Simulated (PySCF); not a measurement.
Molecule: `N[SiH2][SiH2]SC`, CH$_{9}$NSSi$_{2}$.

Cartesian coordinates in Å; atom numbers follow the order of the lines, from 1:
```xyz
14

C    -3.138   -0.110   -0.070
S    -1.693   -0.896    0.699
Si   -0.122    0.247   -0.229
Si    1.884   -0.612    0.482
N     3.025    0.448   -0.258
H    -3.167    0.941    0.200
H    -3.083   -0.223   -1.148
H    -4.017   -0.618    0.313
H    -0.427    1.643    0.126
H    -0.428    0.176   -1.663
H     2.001   -0.715    1.949
H     2.230   -1.927   -0.064
H     2.933    1.444   -0.134
H     4.001    0.201   -0.225
```

Frames of a GFN2-xTB Langevin trajectory at 300 K; GIAO PBE0/pcSseg-1 shieldings in PySCF 2.14.0 with density-fitted response routines, gas phase, non-relativistic; equivalent atoms averaged within each frame.

Referencing at the same level of theory: $^{13}$C (σref 186.93), $^{29}$Si (σref 349.16), $^{1}$H (σref 31.72) vs TMS; $^{33}$S (σref 503.73) against CS2; $^{15}$N (σref 267.73) against NH3. The references are static minima.

How do the shifts (ppm) fluctuate along the trajectory?

Results:


```
         time (fs)    C1    S2    Si3    Si4     N5  H9/H10  H11/H12  H6/H7/H8  H13/H14
               250  32.9  -257  -24.6  -53.8   -3.6    5.43     5.26      2.92    -1.00
               425  19.4  -216  -36.9  -55.7   -4.9    5.09     5.15      1.56    -0.19
               625  16.6  -164  -42.4  -56.7  -11.1    4.98     5.07      1.47    -0.59
               800  14.3  -225  -51.2  -54.7    3.9    5.95     5.11      2.49     0.74
              1000  19.8  -229  -59.5  -48.3    1.6    4.81     6.06      2.58     0.87
    mean of frames  20.6  -218  -42.9  -53.8   -2.8    5.25     5.33      2.21    -0.04
standard deviation   7.2    34   13.4    3.3    5.9    0.45     0.41      0.65     0.82
```

5 frames give an uncertainty of the mean of about the standard deviation over 2.2 at best, since frames this close in time may not be independent; classical motion lacks zero-point vibration, and the reference would need the same averaging.

Cost: 5 timed runs behind this (PBE0/pcSseg-1 NMR shielding; inputs of 14 atoms) needed 10 to 17 s of wall time each (median 11 s), on one thread of Arm Neoverse V2. The hosts were shared with other jobs.
